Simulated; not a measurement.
Values are calculated unless marked as measured or tabulated.
Er7+, configuration [Kr] 4d9 4f9 5s2 5p5 (not the ground configuration). Code: a radial shooting solver on a logarithmic mesh with Libxc functionals. Model: non-relativistic Kohn-Sham, PBE, spin-polarised, spherical densities, point nucleus; open shells are filled with parallel spins first (spin-orbit coupling, left out, can overturn this in heavy ions); relativity is left out, which matters for an element this heavy.

Normalised radial functions P(r) = r R(r), r in bohr:

r,5s up,5s down
0.0009653,0.0343,0.0338
0.001463,0.0502,0.0495
0.0022,0.0717,0.0706
0.003309,0.0996,0.0981
0.005016,0.1330,0.1310
0.007543,0.1640,0.1615
0.01134,0.1777,0.1750
0.0172,0.1454,0.1432
0.02586,0.0371,0.0366
0.03889,-0.1426,-0.1405
0.05895,-0.2866,-0.2822
0.08864,-0.1719,-0.1692
0.1333,0.2324,0.2290
0.2021,0.3910,0.3849
0.3039,-0.1995,-0.1968
0.457,-0.6018,-0.5947
0.6927,0.2471,0.2372
1.042,1.0833,1.0723
1.567,0.7546,0.7654
2.375,0.1618,0.1706
3.571,0.0085,0.0095

5s up: eigenvalue -146.05 eV, 4 radial nodes at r = 0.0284, 0.107, 0.273, 0.635 bohr, <r> = 1.20 bohr, 90 % of the charge inside 1.70 bohr. 5s down: eigenvalue -142.86 eV, 4 radial nodes at r = 0.0284, 0.107, 0.273, 0.637 bohr, <r> = 1.21 bohr, 90 % of the charge inside 1.72 bohr.

Timing: the calculation behind this needed 0.28 s (wall time) on one thread (processor not recorded).
